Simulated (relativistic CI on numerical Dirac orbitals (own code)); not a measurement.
Radial parameters of Po LXXVI

Calculated at this level of theory: Dirac-Coulomb-Breit CI, separate exchange-only KLI orbitals for each configuration, QED by a radiative potential, unscaled Slater integrals (own radial code, finite nucleus).

Slater integrals F^k, G^k are unscaled and averaged over j, outside the closed core 1s2; ζ comes from projecting the Hamiltonian with its Breit term on Σ l·s of the shell.

- 2s²2p⁵: ζ(2p) = 1.3531e+07 cm⁻¹; <r>(2p) = 0.05756, <r^2>(2p) = 0.004071 (bohr units).
- 2s²2p⁴3s: F^2(2p,2p) = 1.6199e+06, ζ(2p) = 1.3668e+07, G^1(2p,3s) = 179100 cm⁻¹; <r>(2p) = 0.0573, <r^2>(2p) = 0.004033, <r>(3s) = 0.1518, <r^2>(3s) = 0.02645 (bohr units).
- 2s²2p⁴3p: F^2(2p,2p) = 1.6191e+06, ζ(2p) = 1.3667e+07, F^2(2p,3p) = 466120, G^0(2p,3p) = 190840, G^2(2p,3p) = 204970, ζ(3p) = 3.8466e+06 cm⁻¹; <r>(2p) = 0.05733, <r^2>(2p) = 0.004037, <r>(3p) = 0.1497, <r^2>(3p) = 0.02605 (bohr units).

Averages of the first 10 configurations, taken without configuration mixing, which lowers the lowest level and can move excited configurations by several eV; other configurations of the list can lie among them:

| Configuration | Parity | States | Average energy above the lowest level (eV) |
| --- | --- | --- | --- |
| 2s²2p⁵ | odd | 6 | 840.3 |
| 2s2p⁶ | even | 2 | 3108.1 |
| 2s²2p⁴3s | even | 30 | 12635.0 |
| 2p⁶3s | even | 2 | 17167.1 |
| 2s²2p⁴3p | odd | 90 | 13282.1 |
| 2p⁶3p | odd | 6 | 17799.2 |
| 2s²2p⁴3d | even | 150 | 13791.3 |
| 2p⁶3d | even | 10 | 18308.6 |
| 2s2p⁵3s | odd | 24 | 14864.4 |
| 2s2p⁵3p | even | 72 | 15504.1 |

Timing: the calculation behind this took 0.46 s (wall time) on one thread (processor not recorded).
